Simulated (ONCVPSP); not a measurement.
PBE ONCV dataset for Pu, scalar-relativistic all-electron reference.

plutonium (Pu), optimised norm-conserving Vanderbilt (ONCV), made with ONCVPSP 4.0.1 (PBE, scalar-relativistic). Core [Xe] 4f14 5d10, reference 5f6 6s2 6p6 6d0.5 7s1.5. Waves: 6s+7s: rc 2.25 bohr, ncon 4, nbas 8, qcut 5.6 1/bohr, 2 projectors; 6p: rc 0.65 bohr, ncon 3, nbas 6, qcut 13.8 1/bohr, 2 projectors, debl 1.1 Ha; 6d: rc 4.00 bohr, ncon 3, nbas 8, qcut 3.8 1/bohr, 2 projectors, debl 1.9 Ha; 5f: rc 1.60 bohr, ncon 3, nbas 8, qcut 9.3 1/bohr, 2 projectors, debl 3.1 Ha. Local part: polynomial inside 0.55 bohr (lpopt 3, dvloc0 0 Ha). Core correction: Teter function, fcfact 5.25, rcfact 1.2.

All-electron outer shells of the reference configuration (PBE, scalar-relativistic, ld1.x):

```tsv
shell	level (eV)	outermost node (bohr)	outermost maximum (bohr)
5d	-105.73	0.41	0.76
6s	-48.73	0.75	1.29
6p	-22.12	0.85	1.56
7s	-3.76	1.69	3.51
5f	-1.72	0.42	0.99
6d	-1.19	1.03	2.51
```

Question: Does this generation succeed?

Answer: No. ONCVPSP 4.0.1 stopped with "ERROR pspot: first pseudo wave function has node, program will stop": the optimised pseudo-wave of the first projector has a node, so the radial equation cannot be inverted for a potential. The 6p radius of 0.65 bohr lies inside the outermost node of the all-electron wave at 0.85 bohr. It happened in the p channel.

Cost: the ONCVPSP run behind this lasted 0.76 s of wall time on one thread (processor not recorded).
